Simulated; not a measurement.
Reactions of AlBGeH6, SMILES `[AlH2][BH][GeH3]`.

Computed with an electronic-structure code on PBE0-D4/def2-TZVP structures; ΔE is electronic, products minus reactants. CCSD(T)/CBS is the MP2 limit (def2-TZVPP, def2-QZVPP) plus CCSD(T) − MP2 in def2-TZVPP, frozen cores. This one scheme is used for every species. Double bonds are as drawn, so ΔE can hold a change between cis and trans. DFT in def2-TZVPP. For Ge outer-core shells are correlated without core-valence functions, which leaves a few kJ/mol of doubt a bond. Scalar relativity is left out up to krypton. One conformer a species, not always the lowest.

| reaction | PBE0-D4 (kcal/mol) | CCSD(T)/CBS(def2) (kcal/mol) |
| --- | --- | --- |
| `[AlH2][BH][GeH3]` + `N=C1CC1F` → `F[BH][AlH2]` + `N=C1C[CH]1[GeH3]` | -49.9 | -53.0 |
| `[AlH2][BH][GeH3]` + `C=C[SiH2]O[SiH3]` → `[AlH2][BH]O[SiH3]` + `C=C[SiH2][GeH3]` | -9.6 | -6.8 |
| `[AlH2][BH][GeH3]` + `O[SiH3]` → `[SiH3][O][GeH3]` + `[BH2][AlH2]` | -4.8 | -6.8 |
| `[AlH2][BH][GeH3]` + `CCC(C)=O` → `C[B]([AlH2])[GeH3]` + `CCC=O` | -2.9 | -2.3 |
| `[AlH2][BH][GeH3]` + `O[SiH2]S` → `O[SiH](S)[GeH3]` + `[BH2][AlH2]` | -1.0 | -0.1 |
| `[AlH2][BH][GeH3]` + `[CH3][Al]([OH])[F]` → `[CH3][Al]([F])[O][GeH3]` + `[BH2][AlH2]` | -4.5 | -6.4 |
| `[AlH2][BH][GeH3]` + `OC(F)[SiH3]` → `O[BH][AlH2]` + `F[CH]([SiH3])[GeH3]` | -36.7 | -38.6 |
| `[AlH2][BH][GeH3]` + BH₃ → `B[BH][GeH3]` + `[AlH3]` | -9.6 | -7.5 |
| `[AlH2][BH][GeH3]` + `O[SiH](O)[SiH3]` → `O[SiH]([SiH3])[GeH3]` + `O[BH][AlH2]` | -11.1 | -8.2 |
| `[AlH2][BH][GeH3]` + `CC/C(F)=C\F` → `F/C=[C](\F)[AlH2]` + `CC[BH][GeH3]` | -12.6 | -13.6 |

Largest T1 diagnostic: 0.014, for `O[BH][AlH2]`.

Wall-clock times of runs on species here (4 to 13 atoms): PBE0-D4/def2-TZVPP single point (28 runs), 0.35 to 4.7 s each on 2 to 4 threads; CCSD(T)/def2-TZVPP single point (28 runs), 0.85 s to 6 min each on 2 to 4 threads, plus one NVIDIA H100 GPU for one of the runs. They ran on various AMD EPYC, Arm Neoverse and Intel Xeon processors (where recorded). Some hosts and some GPUs were shared, so the times are rough. The program was a development build.
